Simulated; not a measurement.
Results of a calculation; reference values are marked as such.
Q: The actinium ion Ac12+ is in [Xe] 4f14 5d(3/2: 4, 5/2: 5). Code: a radial shooting solver on a logarithmic mesh with Libxc functionals. Model: Dirac Kohn-Sham, relativistic LDA (MacDonald-Vosko exchange, VWN5 correlation), spin-unpolarised, spherical densities, finite nucleus; Fermi nuclear charge, rms radius of each element as measured or else 0.836 A^(1/3) + 0.57 fm. Sub-shells are occupied by j as written (lower j first in brackets). One electron is removed from 5d3/2, 5p1/2, 5d5/2, 5p3/2 in turn, with full relaxation. Which removal costs least, and what does each cost?

A: 5d5/2 257.36 eV; 5d3/2 264.49 eV; 5p3/2 347.95 eV; 5p1/2 393.00 eV. The 5d5/2 electron leaves first.

Time and hardware: 5 timed runs behind this took 0.14 to 0.15 s of wall time each (median 0.15 s), on one thread (processor not recorded).
